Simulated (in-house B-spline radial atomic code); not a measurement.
# Ionising Fm+ with different functionals

Computed with an all-electron radial atomic-structure program (B-spline basis): scalar-relativistic (spin-free X2C) Hamiltonian, Fermi nucleus of rms radius 5.88517 fm, spin-polarised at highest spin, spherical fractional occupations for the functionals, and exact exchange of hybrids averaged over the configuration. The ionisation energy is the difference of two self-consistent energies, [Rn] 5f12 7s1 → [Rn] 5f12, without Breit or QED terms; ε is the level of the shell that loses the electron (its least bound occupied spin orbital). There is no spin-orbit coupling in this Hamiltonian.

| method | rung | ΔSCF (eV) | -ε(7s) (eV) |
| --- | --- | --- | --- |
| PBE0 | global hybrid | 12.53 | 10.41 |
| B3LYP | global hybrid | 12.80 | 10.43 |
| TPSSh | global hybrid | 12.36 | 9.91 |
| BHandHLYP | global hybrid | 12.43 | 10.93 |
| r2SCAN0 | global hybrid | 12.38 | 10.54 |
| B97-1 | global hybrid | 12.29 | 10.02 |
| HSE06 | range-separated hybrid | 12.57 | 10.12 |
| wB97X | range-separated hybrid | 12.11 | 12.02 |
| CAM-B3LYP | range-separated hybrid | 12.72 | 11.54 |
| LC-wPBE | range-separated hybrid | 12.31 | 12.35 |

(1) Among the functionals, which spreads more, the ΔSCF values or the orbital energies?

(2) How do they compare with the NIST value?

Results:

(1) The orbital energies: ΔSCF values span about 0.69 eV and the orbital energies 2.44 eV.

(2) NIST lists 12.4 eV ± 0.4 (semi-empirical, ground level to ground level). Errors run from -0.29 to +0.40 eV; all lie within about twice that uncertainty, so the table can't rank the methods.

Timing: 10 timed runs behind this needed 1.4 to 7.9 s of wall time each (median 1.8 s), on one thread (processor not recorded).
